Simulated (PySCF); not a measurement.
# Correlation energy of Mt⁶⁵⁺ (meitnerium, charge +65)

Starting occupation: [Kr] 4d8, 4d3/2 with m_j = -3/2, -1/2, +1/2, +3/2, 4d5/2 with m_j = -1/2, +1/2, +3/2, +5/2. All numbers are calculated (PySCF 2.14, X2C-1e with screened-nucleus spin-orbit coupling, Gaussian nucleus, in an uncontracted even-tempered set (15 s from 12 bohr⁻², ratio 2.8; 14 p from 16 bohr⁻², ratio 2.8; 9 d from 16 bohr⁻², ratio 2.8; 3 f from 65 bohr⁻², ratio 3)). Frozen: [Ar] 3d10; 16 electrons correlated; the 86 highest virtual spinors left out.

MP2 pair energies summed by pair of shells (mhartree):

```tsv
pair	energy	share (%)
4d3/2-4d5/2	-59.96	18.8
4d5/2-4p3/2	-47.78	15.0
4d3/2-4p3/2	-43.25	13.6
4d3/2-4d3/2	-30.84	9.7
4d5/2-4d5/2	-22.82	7.2
4p1/2-4p3/2	-15.61	4.9
4d5/2-4p1/2	-14.56	4.6
4d3/2-4s1/2	-14.56	4.6
4d5/2-4s1/2	-14.10	4.4
4d3/2-4p1/2	-14.08	4.4
4p3/2-4p3/2	-12.82	4.0
4p3/2-4s1/2	-12.70	4.0
4p1/2-4s1/2	-7.35	2.3
4p1/2-4p1/2	-4.73	1.5
4s1/2-4s1/2	-3.62	1.1
```

Total MP2 correlation energy: -318.77 mhartree.

At this charge the one-electron X2C treatment keeps the bare 1/r₁₂, with no two-electron picture change or Breit term. The effect here is smaller than on the frozen 1s shell.

Run time: the PySCF run behind this took 1.8 s on one thread of Arm Neoverse V1. The host was shared with other jobs, which can slow a run. Work shared with other runs, such as the integrals, isn't counted.
